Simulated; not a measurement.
Reactions of CH₄BClN₂ (`N=C(Cl)BN`).

Computed with an electronic-structure code on PBE0-D4/def2-TZVP structures; ΔE is electronic, products minus reactants. CCSD(T)/CBS adds triple-zeta CCSD(T) − MP2 to the extrapolated MP2 energy (def2 sets, frozen cores). This one scheme is used for every species. For Se outer-core shells are correlated without core-valence functions, which leaves a few kJ/mol of doubt a bond. Scalar relativity is left out up to krypton. One conformer a species, not always the lowest.

| reaction | CCSD/CBS(def2) (eV) |
| --- | --- |
| `N=C(Cl)BN` + `N=CO` → `NB/N=C/O` + `N=CCl` | -0.36 |
| `N=C(Cl)BN` + SiH₄ → `N=C([SiH3])Cl` + `BN` | 0.28 |
| `N=C(Cl)BN` + H₂S → `NBS` + `N=CCl` | -0.34 |
| `N=C(Cl)BN` + `[SiH3][SeH]` → `NB[Se][SiH3]` + `N=CCl` | -0.29 |
| `N=C(Cl)BN` + `BO` → `BOC(=N)Cl` + `BN` | 0.95 |
| `N=C(Cl)BN` + dimethylamine → `CN(C)BN` + `N=CCl` | -0.69 |

**Question.** Give the CCSD(T)/CBS values in the same order. (An estimate is asked.)

**Answer.** The program gave: -0.33, 0.29, -0.32, -0.28, 0.97, -0.66 eV.

Largest T1 diagnostic: 0.015, for `NB/N=C/O`.

Wall-clock times of runs on species here (3 to 14 atoms): PBE0-D4/def2-TZVP relaxation (15 runs), 0.6 to 73 s each; PBE0-D4/def2-TZVP vibrational analysis (14 runs), 2.9 s to 4.1 min each. They ran on 2 to 4 threads of various Arm Neoverse and Intel Xeon processors (where recorded). Some hosts were shared, and the program was a development build.
